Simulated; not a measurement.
Isomers

Structures of C₂H₂BO, doublet, relaxed at PBE0-D4/def2-TZVP (vibrations not checked; lower isomers may exist, and structures with a doubtful reference or unclear bonds are left out). Basis: def2-TZVPP; cores frozen in the correlated methods; orbitals are unrestricted. B3LYP uses VWN-RPA correlation.

Task: Rank them by CCSD(T) energy, lowest first, and give each one's height above the lowest. Links in brackets join atoms within 1.22 times the sum of their covalent radii (1.1 for two metals). (To be estimated.)
A.
C₂H₂BO ([O][C]1[BH][CH]1)
```
6
angstrom
B -0.4812 0.8244 0.0286
C -0.1639 -0.7659 -0.0370
C 0.7971 0.2225 0.0234
O -0.5826 -1.8812 -0.0938
H 1.8783 0.1888 0.0402
H -1.3810 1.5854 0.0474
```
B.
C₂H₂BO ([CH][C][BH][O])
```
6
angstrom
C 0.4607 0.8042 -0.0440
C -0.1756 -0.2178 -0.0266
B -0.9529 -1.5191 0.0325
O -1.9089 -1.8692 -0.7844
H 1.0215 1.7105 -0.0635
H -0.7388 -2.3678 0.8752
```
C.
C₂H₂BO ([CH2][C]1[B][O]1)
```
6
angstrom
C 0.5327 0.7067 0.1006
C -0.3454 -0.2046 -0.2338
B -1.3718 -1.1760 -0.6871
O -0.6109 -1.5191 0.3555
H 0.5780 1.6290 -0.4638
H 1.2174 0.5640 0.9285
```

Result: Computed: B (0.000 eV), A (0.295 eV), C (1.012 eV). Heights count from the lowest.

Task: Do PBE-D4, r2SCAN-D4, PBE0-D4, B3LYP-D4, wB97M-V, HF, MP2 give the same order? (Judge from chemistry; the calculation decides.)

Result: By the calculation: Lowest first: PBE-D4 A < B < C; r2SCAN-D4 A < B < C; PBE0-D4 A < B < C. The others agree with CCSD(T).

The T1 diagnostic stays at or below 0.029. ⟨S²⟩ of the unrestricted Hartree–Fock references: 0.78 (a pure state has 0.75).

For scale, one of the runs: CCSD(T)/def2-TZVPP, 152 basis functions, launched by `dft run in.yaml --threads 2 --pin off --events-out ev --progress --plain --max-ram 4352MiB`. The run took 92 s on 2 CPU threads of an Arm Neoverse V1 (shared host), with 2.5 GiB of host memory at its peak.
